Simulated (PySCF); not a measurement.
Cost against size for one kind of job: PySCF, PBE0-D3(BJ)/def2-SVP geometry optimisation, gas phase; work: geometry optimisation from a GFN2-xTB start. Hardware: one thread of an Arm Neoverse V1, no GPU, on a shared host. Other jobs ran on the host; a repeat could differ by tens of per cent or more.

```
                               species (SMILES)  atoms  electrons  basis functions  SCF cycles  gradient evaluations  wall time
                                         [NH2-]      3         10               24          22                     4      1.0 s
                      [N]#[Fe-](=[O])(=[O])=[O]      5         58               87         102                    10       30 s
                                  N[SiH2]C(N)=O     11         48              104          67                     9       31 s
                                 C#C[SiH2]B(O)O     11         52              113          91                    13          ?
                                   Clc1c[se]cn1      8         78              116          33                     5       30 s
                                  Br[SiH](Br)Br      5        120              119          18                     3       24 s
[NH3]->[Ag]1(<-[NH3])[S]C=C[S]1 (doublet state)     15        113              163         112                    13          ?
```

Question: Estimate the withheld figures.

Answer: `C#C[SiH2]B(O)O`: 52 s; `[NH3]->[Ag]1(<-[NH3])[S]C=C[S]1`: 7.1 min.

Question: With all rows, how does the wall time grow with the number of basis functions N?

Answer: A straight line through log(time) against log(N) has slope 2.7 between N = 24 and 163, and the rows scatter about it by a factor of about 2.1 (standard error of the fit). This is a fit to these rows, whose iteration counts differ, not the method's formal scaling.

Question: Which species took longest, and how many times the shortest run?

Answer: `[NH3]->[Ag]1(<-[NH3])[S]C=C[S]1`, at 7.1 min: about 430 times the shortest (1.0 s).
